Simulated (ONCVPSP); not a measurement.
**PBE ONCV dataset for Sn (Z = 50), scalar-relativistic all-electron reference.**

```json
{
 "Element": "Sn (Z = 50)",
 "Generator": "ONCVPSP 4.0.1",
 "Type": "optimised norm-conserving Vanderbilt (ONCV)",
 "Functional": "PBE",
 "Relativity": "scalar-relativistic",
 "Frozen core": "[Kr] 4d10",
 "Valence charge": "4",
 "Reference configuration": "5s2 5p2",
 "Partial waves": "5s: rc 1.95 bohr, ncon 3, nbas 7, qcut 4.3 1/bohr, 1 projector; 5p: rc 2.25 bohr, ncon 5, nbas 9, qcut 4.4 1/bohr, 2 projectors, debl 3 Ha",
 "Local potential": "polynomial inside 1.70 bohr (lpopt 5, dvloc0 4 Ha)",
 "Core correction": "Teter function, fcfact 1.75, rcfact 1.25"
}
```

All-electron outer shells of the reference configuration (PBE, scalar-relativistic, ld1.x):

```csv
shell,level (eV),outermost node (bohr),outermost maximum (bohr)
4p,-89.70,0.41,0.79
4d,-25.84,0.39,0.88
5s,-10.55,0.98,2.01
5p,-3.69,1.09,2.55
```

**Question.** Does this generation succeed?

**Answer.** No. ONCVPSP 4.0.1 stopped with "ERROR pspot: first pseudo wave function has node, program will stop": the optimised pseudo-wave of the first projector has a node, so the radial equation cannot be inverted for a potential. It happened in the s channel.

Time and hardware: the ONCVPSP run behind this lasted 0.24 s of wall time on one thread (processor not recorded).
